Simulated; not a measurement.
```yaml
crystal:
  periodic: [false, false, false]
  atoms:
    - {symbol: V, position_ang: [1.692437, 0.098634, -0.017241]}
    - {symbol: V, position_ang: [-1.692431, -0.098909, 0.017100]}
    - {symbol: C, position_ang: [0.026544, -0.344483, 0.630885]}
    - {symbol: C, position_ang: [-0.026540, 0.344759, -0.630744]}
basis:
  gaussian: {orbitals: def2-TZVP, initial_orbitals: start.molden}
hamiltonian: {xc: pbe}
correlation: {method: rpa}
scf: {omitted_lower_state_checks: [starts]}
```

The file start.molden holds the orbitals of an earlier run on this structure, at another level or in another basis.

```sh
$ dft run in.yaml --threads 4 --pin off --events-out ev --progress --plain --max-ram 3916MiB
```

Output, abridged:

```
Functional definition: PBE
1196 factors; integrals over basis functions are off by at most 5.5e-4 eV
mean field evaluation 1: about -53427.4671 eV, gradient 1.1e1 eV
mean field evaluation 2: about -53427.8398 eV, gradient 7.3e-1 eV
mean field evaluation 4: about -53428.0742 eV, gradient 1.8e0 eV
mean field evaluation 8: about -53428.2736 eV, gradient 1.9e-2 eV
mean field -53428.27358836 eV, -1963.4528393877 hartree, gradient 1.8e-6 eV, S^2 0.000000; 0 other end points of the search recorded, 0 dependent functions left out; unrestricted orbitals would lower it
mean field evaluation 16: about -53359.0806 eV, gradient 9.7e0 eV
mean field evaluation 32: about -53368.9154 eV, gradient 9.5e-3 eV
12 core orbitals not correlated: weight in the atoms' cores, before any rotation towards them, 1.000 or more for the frozen orbitals, at most 0.000 for the correlated occupied ones
reference -53352.50454943 eV, -1960.6683785652 hartree; 17, 17 occupied and 123, 123 virtual orbitals, 1196 factors
Error: the energy between an occupied orbital and the lowest state that it is excited into in its spin channel is -0.0367 eV and must be positive: a state without a gap has no random-phase energy
```

**Question.** Can the result of this run be used?

**Answer.** No. The run stopped with an error. The reference has no gap: an occupied orbital lies above an empty one, and the correlation energy can't be formed.

Run time: the run behind this (4 atoms in its input) lasted 10 s of wall time on 4 threads of Arm Neoverse V1. The host was shared with other jobs. The program was a development build.
